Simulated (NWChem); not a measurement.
System: C2H4AgF; SMILES of its parts C=C.[F][Ag]

The following NWChem deck was run.

```
start job
memory heap 200 mb stack 900 mb global 1100 mb
geometry units angstroms noautoz
  Ag     0.000000     0.000000     0.207196
  F      0.000000     0.000000     2.157150
  C      0.000000    -0.683959    -1.898271
  C      0.000000     0.683959    -1.898271
  H      0.930763    -1.251191    -1.998110
  H     -0.930763    -1.251191    -1.998110
  H     -0.930763     1.251191    -1.998110
  H      0.930763     1.251191    -1.998110
end
basis spherical
  Ag library def2-svp
  F library def2-svp
  C library def2-svp
  H library def2-svp
end
ecp
  Ag library def2-ecp
end
dft
  xc xpbe96 cpbe96
  iterations 150
  mulliken
end
task dft energy
```

The geometry was optimised at PBE0/def2-SVP. def2 effective core potentials on Ag; no spin-orbit coupling.

Question: Give the results of this calculation. (PBE/def2-SVP with def2 effective core potentials on Ag.) Quantities: energy (Ha); highest occupied level (eV); orbital gap (eV); dipole (D).

Answer: 
| Property | Value |
|---|---|
| energy (Ha) | -325.08 |
| highest occupied level (eV) | -5.94 |
| orbital gap (eV) | 3.33 |
| dipole (D) | 5.74 |
